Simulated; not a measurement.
Reactions of C$_{2}$H$_{7}$FGaN (`[CH3][GaH][NH]CF`).

Computed with an electronic-structure code on PBE0-D4/def2-TZVP structures; ΔE is electronic, products minus reactants. CCSD(T)/CBS adds triple-zeta CCSD(T) − MP2 to the extrapolated MP2 energy (def2 sets, frozen cores). This one scheme is used for every species. DFT in def2-TZVPP. B3LYP here is the variant with VWN-RPA as its local correlation; programs differ in this. For Br, Ga outer-core shells are correlated without core-valence functions, which leaves a few kJ/mol of doubt a bond. Scalar relativity is left out up to krypton. One conformer a species, not always the lowest. Close contacts that the SMILES don't draw, and that count in the energies: O···Ga 2.20 Å in `[CH3][GaH][O]CO`.

```csv
reaction,r2SCAN-D4 (eV),PBE-D4 (eV),B3LYP-D4 (eV),CCSD(T)/CBS(def2) (eV)
`[CH3][GaH][NH]CF` + `N=C=O` → `[CH3][GaH][N]=C=O` + `NCF`,-0.45,-0.40,-0.47,-0.45
`[CH3][GaH][NH]CF` + `C=CBr` → `FC/C=C/Br` + `[CH3][GaH][NH2]`,-0.03,-0.02,-0.01,-0.06
`[CH3][GaH][NH]CF` + `FCCF` → `[CH3][GaH][CH2]F` + `FCNCF`,0.93,0.85,0.92,1.00
`[CH3][GaH][NH]CF` + `O=CO` → `O=COCF` + `[CH3][GaH][NH2]`,0.25,0.31,0.28,0.25
`[CH3][GaH][NH]CF` + `CCNC` → `CC[N](C)[GaH][CH3]` + `NCF`,-0.01,-0.03,-0.02,-0.02
`[CH3][GaH][NH]CF` + H–F → `[CH3][GaH][F]` + `NCF`,-0.63,-0.58,-0.61,-0.47
`[CH3][GaH][NH]CF` + `OCO` → `[CH3][GaH][O]CO` + `NCF`,-0.32,-0.24,-0.24,-0.24
`[CH3][GaH][NH]CF` + H₂S → `[CH3][GaH][SH]` + `NCF`,-0.60,-0.61,-0.56,-0.52
```

Largest T1 diagnostic: 0.018, for `N=C=O`.

Wall-clock times of runs on species here (2 to 18 atoms): PBE-D4/def2-TZVPP single point (20 runs), 0.2 to 8.1 s each on 2 to 4 threads, plus one NVIDIA H100 GPU for one of the runs; PBE0-D4/def2-TZVP vibrational analysis (14 runs), 1.2 s to 3.6 min each on 2 to 4 threads. They ran on various AMD EPYC, Arm Neoverse and Intel Xeon processors (where recorded). Some hosts and some GPUs were shared with other jobs. The program was a development build.
